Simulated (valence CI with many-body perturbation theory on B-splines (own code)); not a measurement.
Rg⁶⁰⁺: E2, M1 decay

Computed by valence CI with perturbative core correlation (CI+MBPT): five valence electrons over a frozen Dirac-Fock core [Kr] 4d10, a basis of 7 s, 7 p, 7 d, 7 f, 4 g, 2 h functions for each j, with the one-electron correlation potential Σ1 (screened to all orders), the two-electron term Σ2, the three-electron term Σ3, Breit, model QED; selected single and double excitations, second order for the rest, scaled by the run's own slope (own B-spline code, finite nucleus).

The last digits are not significant, and no measured levels were compared; by estimate large intervals hold to a few tenths of a per cent, small ones and those within an open d or f shell to about a per cent. Among the levels kept, up to 450 cm⁻¹ of a level comes from second order outside the variational space, and about a tenth of that is noise between levels of different J, which matters for small intervals. Only levels of the ground parity were solved; by the run's estimate the other parity begins above the list, which can be wrong where configurations are misplaced. The start configuration was taken from a lighter ion of the sequence.

Lines 51 to 100 of 120 in falling wavelength, among levels below 791710 cm⁻¹, chosen from the decays that carry over 1 % of a level's rate. Wavelengths and rates use the calculated energies. Electric multipoles are in the length gauge, E1 and E2 with the static RPA response of the core. S is in atomic units (e²a₀⁴ for E2 and M2, e²a₀⁶ for E3), for M1 in squared Bohr magnetons. Weak lines are less certain than strong ones. Lines between different terms over intervals too small for the method are left out, as are lines whose strength nearly cancels.

Levels are named by their leading jj configuration (3d3/2^4 stands for four electrons in 3d with j = 3/2), which in mixed levels can hold well under half, so a name can repeat and another be missing. Letters in brackets count levels of one name in rising energy.

| λ vac (nm) | Upper | Lower | Type | A (s⁻¹) | S (a.u.) |
| --- | --- | --- | --- | --- | --- |
| 36.15 | (4f5/2^3 4f7/2^2) J=11/2 [a] | (4f5/2^4 4f7/2) J=11/2 [a] | M1 | 2.85e+05 | 5.99e+00 |
| 36.01 | (4f5/2^3 4f7/2^2) J=13/2 [a] | (4f5/2^4 4f7/2) J=13/2 | M1 | 4.38e+05 | 1.06e+01 |
| 35.63 | (4f5/2^4 4f7/2) J=7/2 [c] | (4f5/2^4 4f7/2) J=7/2 [a] | M1 | 1.50e+03 | 2.01e-02 |
| 35.54 | (4f5/2^3 4f7/2^2) J=7/2 [b] | (4f5/2^4 4f7/2) J=7/2 [b] | M1 | 9.29e+04 | 1.24e+00 |
| 35.17 | (4f5/2^3 4f7/2^2) J=13/2 [a] | (4f5/2^4 4f7/2) J=11/2 [a] | M1 | 2.43e+05 | 5.48e+00 |
| 35.17 | (4f5/2^3 4f7/2^2) J=9/2 [b] | (4f5/2^4 4f7/2) J=7/2 [b] | M1 | 1.28e+05 | 2.06e+00 |
| 35.09 | (4f5/2^3 4f7/2^2) J=5/2 [c] | (4f5/2^4 4f7/2) J=5/2 [b] | M1 | 6.26e+04 | 6.01e-01 |
| 34.58 | (4f5/2^4 4f7/2) J=7/2 [a] | (4f5/2^5) J=5/2 | M1 | 8.66e+05 | 1.06e+01 |
| 34.53 | (4f5/2^3 4f7/2^2) J=11/2 [a] | (4f5/2^4 4f7/2) J=9/2 [a] | M1 | 4.70e+05 | 8.61e+00 |
| 33.93 | (4f5/2^3 4f7/2^2) J=9/2 [d] | (4f5/2^4 4f7/2) J=9/2 [b] | M1 | 2.85e+04 | 4.13e-01 |
| 33.83 | (4f5/2^3 4f7/2^2) J=11/2 [c] | (4f5/2^4 4f7/2) J=9/2 [b] | M1 | 1.80e+05 | 3.10e+00 |
| 33.81 | (4f5/2^3 4f7/2^2) J=15/2 [a] | (4f5/2^4 4f7/2) J=15/2 | M1 | 6.77e+05 | 1.55e+01 |
| 33.58 | (4f5/2^3 4f7/2^2) J=9/2 [c] | (4f5/2^4 4f7/2) J=7/2 [b] | M1 | 2.63e+05 | 3.69e+00 |
| 32.98 | (4f5/2^4 4f7/2) J=5/2 [a] | (4f5/2^5) J=5/2 | M1 | 7.41e+05 | 5.91e+00 |
| 32.74 | (4f5/2^3 4f7/2^2) J=3/2 [a] | (4f5/2^4 4f7/2) J=1/2 | M1 | 6.20e+05 | 3.23e+00 |
| 32.49 | (4f5/2^3 4f7/2^2) J=1/2 | (4f5/2^4 4f7/2) J=1/2 | M1 | 1.71e+05 | 4.34e-01 |
| 32.14 | (4f5/2^3 4f7/2^2) J=13/2 [a] | (4f5/2^4 4f7/2) J=15/2 | M1 | 8.57e+03 | 1.48e-01 |
| 32.06 | (4f5/2^4 4f7/2) J=3/2 [a] | (4f5/2^5) J=5/2 | M1 | 4.51e+05 | 2.20e+00 |
| 31.99 | (4f5/2^3 4f7/2^2) J=5/2 [a] | (4f5/2^4 4f7/2) J=3/2 [a] | M1 | 4.75e+05 | 3.46e+00 |
| 31.96 | (4f5/2^3 4f7/2^2) J=17/2 [a] | (4f5/2^4 4f7/2) J=15/2 | M1 | 5.32e+05 | 1.16e+01 |
| 31.88 | (4f5/2^3 4f7/2^2) J=15/2 [b] | (4f5/2^4 4f7/2) J=13/2 | M1 | 3.54e+05 | 6.80e+00 |
| 31.68 | (4f5/2^3 4f7/2^2) J=7/2 [c] | (4f5/2^4 4f7/2) J=9/2 [b] | M1 | 2.16e+05 | 2.04e+00 |
| 31.17 | (4f5/2^3 4f7/2^2) J=9/2 [d] | (4f5/2^4 4f7/2) J=7/2 [b] | M1 | 8.67e+04 | 9.74e-01 |
| 31.13 | (4f5/2^3 4f7/2^2) J=9/2 [a] | (4f5/2^4 4f7/2) J=7/2 [a] | M1 | 1.43e+06 | 1.60e+01 |
| 31.12 | (4f5/2^3 4f7/2^2) J=5/2 [a] | (4f5/2^4 4f7/2) J=5/2 [a] | M1 | 6.19e+05 | 4.15e+00 |
| 30.93 | (4f5/2^3 4f7/2^2) J=7/2 [b] | (4f5/2^4 4f7/2) J=9/2 [a] | M1 | 4.44e+05 | 3.89e+00 |
| 30.82 | (4f5/2^3 4f7/2^2) J=11/2 [b] | (4f5/2^4 4f7/2) J=13/2 | M1 | 3.98e+04 | 5.18e-01 |
| 30.80 | (4f5/2^3 4f7/2^2) J=13/2 [b] | (4f5/2^4 4f7/2) J=13/2 | M1 | 9.04e+04 | 1.37e+00 |
| 30.65 | (4f5/2^3 4f7/2^2) J=9/2 [b] | (4f5/2^4 4f7/2) J=9/2 [a] | M1 | 2.63e+05 | 2.80e+00 |
| 30.61 | (4f5/2^3 4f7/2^2) J=3/2 [a] | (4f5/2^4 4f7/2) J=3/2 [a] | M1 | 3.62e+05 | 1.54e+00 |
| 30.60 | (4f5/2^3 4f7/2^2) J=9/2 [c] | (4f5/2^4 4f7/2) J=11/2 [a] | M1 | 1.15e+05 | 1.22e+00 |
| 30.41 | (4f5/2^3 4f7/2^2) J=5/2 [c] | (4f5/2^4 4f7/2) J=7/2 [b] | M1 | 9.35e+04 | 5.85e-01 |
| 30.38 | (4f5/2^3 4f7/2^2) J=1/2 | (4f5/2^4 4f7/2) J=3/2 [a] | M1 | 9.64e+05 | 2.00e+00 |
| 30.28 | (4f5/2^3 4f7/2^2) J=7/2 [a] | (4f5/2^4 4f7/2) J=5/2 [a] | M1 | 8.43e+05 | 6.94e+00 |
| 30.20 | (4f5/2^3 4f7/2^2) J=11/2 [b] | (4f5/2^4 4f7/2) J=11/2 [a] | M1 | 1.95e+05 | 2.39e+00 |
| 30.18 | (4f5/2^3 4f7/2^2) J=13/2 [b] | (4f5/2^4 4f7/2) J=11/2 [a] | M1 | 1.93e+04 | 2.75e-01 |
| 30.03 | (4f5/2^3 4f7/2^2) J=13/2 [c] | (4f5/2^4 4f7/2) J=13/2 | M1 | 3.01e+03 | 4.23e-02 |
| 30.01 | (4f5/2^4 4f7/2) J=1/2 | (4f5/2^5) J=5/2 | E2 | 1.04e+02 | 4.52e-04 |
| 29.83 | (4f5/2^3 4f7/2^2) J=5/2 [a] | (4f5/2^4 4f7/2) J=7/2 [a] | M1 | 5.34e+05 | 3.15e+00 |
| 29.81 | (4f5/2^3 4f7/2^2) J=3/2 [a] | (4f5/2^4 4f7/2) J=5/2 [a] | M1 | 9.38e+04 | 3.68e-01 |
| 29.44 | (4f5/2^3 4f7/2^2) J=13/2 [c] | (4f5/2^4 4f7/2) J=11/2 [a] | M1 | 2.04e+05 | 2.70e+00 |
| 29.43 | (4f5/2^3 4f7/2^2) J=9/2 [c] | (4f5/2^4 4f7/2) J=9/2 [a] | M1 | 1.49e+04 | 1.41e-01 |
| 29.27 | (4f5/2^3 4f7/2^2) J=7/2 [c] | (4f5/2^4 4f7/2) J=7/2 [b] | M1 | 1.88e+05 | 1.40e+00 |
| 29.07 | (4f5/2^3 4f7/2^2) J=11/2 [b] | (4f5/2^4 4f7/2) J=9/2 [a] | M1 | 3.02e+04 | 3.30e-01 |
| 29.05 | (4f5/2^3 4f7/2^2) J=7/2 [a] | (4f5/2^4 4f7/2) J=7/2 [a] | M1 | 3.17e+05 | 2.31e+00 |
| 28.67 | (4f5/2^3 4f7/2^2) J=19/2 | (4f5/2^4 4f7/2) J=15/2 | E2 | 2.66e+01 | 9.22e-04 |
| 28.59 | (4f5/2^3 4f7/2^2) J=9/2 [d] | (4f5/2^4 4f7/2) J=11/2 [a] | M1 | 2.72e+05 | 2.35e+00 |
| 28.53 | (4f5/2^4 4f7/2) J=9/2 [a] | (4f5/2^5) J=5/2 | E2 | 6.57e+01 | 1.11e-03 |
| 28.52 | (4f5/2^3 4f7/2^2) J=11/2 [c] | (4f5/2^4 4f7/2) J=11/2 [a] | M1 | 4.85e+04 | 5.01e-01 |
| 28.51 | (4f5/2^3 4f7/2^2) J=5/2 [b] | (4f5/2^4 4f7/2) J=3/2 [a] | M1 | 2.33e+05 | 1.20e+00 |

The calculation behind this took 6.4 min (wall time) on one thread of Intel Xeon at 2.3 GHz. The host was shared with other jobs.
